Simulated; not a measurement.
A set of 12 reactions (group exchange), with CCSD(T)/CBS values in kJ/mol:

| reaction | ΔE |
| --- | --- |
| `CCOC(O)F` + `C#CCC` → `C#CCCCC` + `OC(O)F` | -38.3 |
| `C[N](C)[In]([NH2])[OH]` + `O=CO` → `[NH2][In]([OH])[C](=O)O` + `CNC` | 17.4 |
| `[NH2][GaH][CH2]F` + `[SiH3]BOCS` → `[NH2][GaH][BH][SiH3]` + `FCOCS` | 159.0 |
| `O=C[SeH]` + `O=[CH][Ga]([OH])[OH]` → `[OH][Ga]([OH])[SeH]` + `O=CC=O` | -121.8 |
| `C[Si](O)(Cl)C#N` + `[CH3][AlH][C]#N` → `[CH3][Al]([C]#N)[C]#N` + `C[SiH](O)Cl` | -23.0 |
| `B[O][AlH][OH]` + CH₄ → `B[O][AlH][CH3]` + H₂O | 142.0 |
| `O[SiH]([SiH3])S` + `NC1(O)C=N1` → `[SiH3][SiH2]S` + `NC1(O)N=C1O` | 126.1 |
| `C[C](=O)[Al]([CH3])[F]` + `C#N` → `[CH3][Al]([F])[C]#N` + `CC=O` | -97.3 |
| `NC(S)[SiH2]Cl` + `C[SiH2]Cl` → `Cl[SiH2]C[SiH2]Cl` + `NCS` | -9.9 |
| `FB([SiH3])Br` + `C#CSCO` → `O[SiH2]B(F)Br` + `C#CSC` | -167.4 |
| `NC(S)[SiH2]Cl` + `BC` → `BC[SiH2]Cl` + `NCS` | -20.1 |
| `S[SiH2][TeH]` + `CC[SiH3]` → `CC[SiH2][TeH]` + `[SiH3]S` | -4.0 |

Calculated with an electronic-structure code (gas phase, PBE0-D4/def2-TZVP geometries, no zero-point term in ΔE). CCSD(T)/CBS is the MP2 limit (def2-TZVPP, def2-QZVPP) plus CCSD(T) − MP2 in def2-TZVPP, frozen cores. This one scheme is used for every species. Functionals use def2-TZVPP. B3LYP here is the variant with VWN-RPA as its local correlation; programs differ in this. Elements past krypton have def2 core potentials. For Br, Ga, In, Se, Te outer-core shells are correlated without core-valence functions, which leaves a few kJ/mol of doubt a bond. Scalar relativity is left out up to krypton. One conformer a species, not always the lowest.

(1) Give the mean, mean absolute and largest difference (level minus CCSD(T)/CBS, kJ/mol) for: PBE-D4, r2SCAN-D4, PBE0-D4, B3LYP-D4, ωB97X-V, ωB97M-V, B2PLYP, PBE, PBE0, HF/def2-TZVPP, HF/def2-QZVPP, MP2/def2-QZVPP, SCS-MP2/def2-QZVPP, HF/CBS(def2). (Estimate.)

The largest T1 diagnostic in the set is 0.017, for `[NH2][In]([OH])[C](=O)O` (customary mark 0.02).

CCSD(T)/CBS is a level of theory with its own doubt, and the functionals carry their triple-zeta basis error, so these figures describe this set and don't rank the functionals.

Answers

(1) The program gave:
| level | mean | mean absolute | largest |
| --- | --- | --- | --- |
| PBE-D4 | 1.8 | 11.5 | 29.2 |
| r2SCAN-D4 | 0.6 | 6.4 | -17.9 |
| PBE0-D4 | -1.2 | 6.6 | -22.1 |
| B3LYP-D4 | 2.3 | 6.4 | 15.7 |
| ωB97X-V | -0.3 | 4.3 | -12.9 |
| ωB97M-V | 0.0 | 3.4 | -11.4 |
| B2PLYP | 0.7 | 4.8 | -9.6 |
| PBE | 0.8 | 11.0 | -29.7 |
| PBE0 | -2.1 | 6.8 | -23.0 |
| HF/def2-TZVPP | -5.0 | 9.6 | -25.0 |
| HF/def2-QZVPP | -4.9 | 9.5 | -24.3 |
| MP2/def2-QZVPP | 0.1 | 3.1 | 7.1 |
| SCS-MP2/def2-QZVPP | 0.2 | 2.6 | 7.0 |
| HF/CBS(def2) | -4.8 | 9.5 | -24.2 |

Wall-clock times of runs on species here (3 to 16 atoms): PBE-D4/def2-TZVPP single point (46 runs), 0.25 to 7 s each on 2 to 4 threads, plus one NVIDIA H100 GPU for 3 of the runs; CCSD(T)/def2-QZVPP single point (8 runs), 1.4 s to 8 min each on 2 to 4 threads, plus one NVIDIA H100 GPU for 3 of the runs; wB97M-V/def2-TZVPP single point (46 runs), 0.55 to 30 s each on 2 to 4 threads, plus one NVIDIA H100 GPU for 3 of the runs; PBE0-D4/def2-TZVP vibrational analysis (40 runs), 0.8 s to 5.1 min each on 2 to 4 threads, plus one NVIDIA H100 GPU for 6 of the runs. They ran on various AMD EPYC, Arm Neoverse and Intel Xeon processors (where recorded). Some hosts and some GPUs were shared, and the program was a development build.
